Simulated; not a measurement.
All-electron atom: W III in [Xe] 4f14 5d4 (the NIST ground configuration).

Calculated with a radial shooting solver on a logarithmic mesh with Libxc functionals: scalar-relativistic Kohn-Sham, revPBE, spin-polarised, spherical densities, point nucleus; open shells are filled with parallel spins first (spin-orbit coupling, left out, can overturn this in heavy ions).

Energy parts (Ry):
part                       energy
total                 -32284.1572
kinetic                35580.0351
electron-nucleus      -79746.7675
Hartree                12528.1552
exchange-correlation    -645.5800

Orbitals (lengths in bohr, moments of r in powers of bohr; <r^-3> diverges for s and p1/2; r(max) is where P^2 peaks):
orbital,occ.,eigenvalue (Ry),<r^4>,r(max),<r^2>,<r^-3>
1s down,1,-5109.325,5.811e-07,0.01145,0.0004628,-
1s up,1,-5109.324,5.811e-07,0.01145,0.0004628,-
2s up,1,-882.8141,0.00008745,0.06566,0.007117,-
2s down,1,-882.8008,0.00008745,0.06566,0.007117,-
2p up,3,-772.0791,0.00006873,0.05389,0.005892,19750
2p down,3,-772.0687,0.00006873,0.05389,0.005892,19750
3s up,1,-204.2104,0.003215,0.1852,0.04620,-
3s down,1,-204.2074,0.003215,0.1852,0.04620,-
3p up,3,-171.4252,0.003462,0.1834,0.04698,4406
3p down,3,-171.4216,0.003462,0.1834,0.04698,4406
3d up,5,-133.7610,0.002676,0.1494,0.03897,565.9
3d down,5,-133.7527,0.002676,0.1494,0.03897,565.8
4s up,1,-43.05488,0.07545,0.4206,0.2281,-
4s down,1,-43.04425,0.07545,0.4206,0.2281,-
4p up,3,-32.30308,0.1007,0.4412,0.2599,1023
4p down,3,-32.29359,0.1006,0.4412,0.2598,1023
4d up,5,-18.68586,0.1484,0.4522,0.3031,112.4
4d down,5,-18.67460,0.1479,0.4522,0.3028,112.4
5s up,1,-7.02547,2.455,0.9650,1.290,-
5s down,1,-6.90066,2.368,0.9604,1.269,-
5p up,3,-4.41272,4.863,1.096,1.780,144.5
5p down,3,-4.24050,4.682,1.087,1.743,149.7
4f up,7,-3.60739,0.5309,0.4289,0.4693,19.01
4f down,7,-3.58011,0.4962,0.4287,0.4588,19.16
5d up,4,-1.53618,28.98,1.481,4.050,7.623
5d down,0,-1.31632,32.17,1.459,4.205,7.696

The highest occupied level is 5d up at -20.901 eV. Summed over all electrons, <r^2> = 41.68 bohr^2, which gives a Langevin (diamagnetic) susceptibility term of -33 x 10^-6 cm^3/mol. For comparison, the ionisation energy in NIST's Atomic Spectra Database is 26.0 eV (semi-empirical). In exact Kohn-Sham theory the highest level is minus the ionisation energy, but local and semilocal functionals leave it too shallow, through self-interaction and a potential that decays too fast; potentials with the right tail come closer.

Time and hardware: the calculation behind this took 0.29 s of wall time on one thread (processor not recorded).
